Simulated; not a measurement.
Ideal-gas functions of AlBrH$_{5}$NSi, SMILES `[AlH2][NH][SiH2]Br` at 298.15 K and 1 bar, from a frequency run at PBE0-D4/def2-TZVP.

Molar mass 154.02 g/mol, point group C1 (symmetry number 1), electronic degeneracy 1, moments of inertia 67.286, 523.492, 559.696 u Å². Harmonic wavenumbers (cm⁻¹, unscaled): 44, 143, 168, 235, 414, 488, 537, 563, 606, 685, 767, 795, 873, 937, 949, 1133, 1946, 1961, 2243, 2262, 3585.

Use S(trans) = R[1.5 ln M + 2.5 ln T − 1.1517]; rotational temperatures θ = 24.2544 K / I; S(rot) = R[ln(√π/σ · √(T³/θAθBθC)) + 1.5]; for each mode x = 1.438777 ν̃/T, S = R[x/(eˣ − 1) − ln(1 − e⁻ˣ)] and H = RT x/(eˣ − 1); 1 cm⁻¹ = 0.0119627 kJ/mol; R = 8.31446 J/(mol·K).

Task: By hand: the entropy, in J/(mol·K).

Result: Translation 171.7. Rotation: θ = 0.3605, 0.0463, 0.0433 K, giving 118.4. Vibration, mode by mode: 21.21, 11.56, 10.28, 7.70, 3.82, 2.88, 2.39, 2.17, 1.84, 1.36, 0.99, 0.88, 0.65, 0.50, 0.48, 0.23, 0.01, 0.01, 0.00, 0.00, 0.00, in all 69.0. Electronic 0.0. Sum 359.1 J/(mol·K).

Task: By hand: H − E and G − E in kJ/mol, counted from the electronic energy.

Result: Zero-point energy ½ × 21334 × 0.0119627 = 127.6; thermal vibration 10.9; translation, rotation and pV give 4 RT = 9.9. H − E = 148.4 kJ/mol, and G − E = 148.4 − 298.15 × 359.1/1000 = 41.3 kJ/mol.

Vibration gives 19 % of the entropy, 32.8 J/(mol·K) of it from the modes under 150 cm⁻¹: soft modes count most, and the harmonic formula is weakest for them. The sum counts one conformer and one mirror image; others add a mixing term.

Wall times of runs on this molecule (9 atoms): PBE0-D4/def2-TZVP relaxation, 28 s; PBE0-D4/def2-TZVP vibrational analysis, 2.5 min. They ran on 4 threads (processor not recorded). The program was a development build.
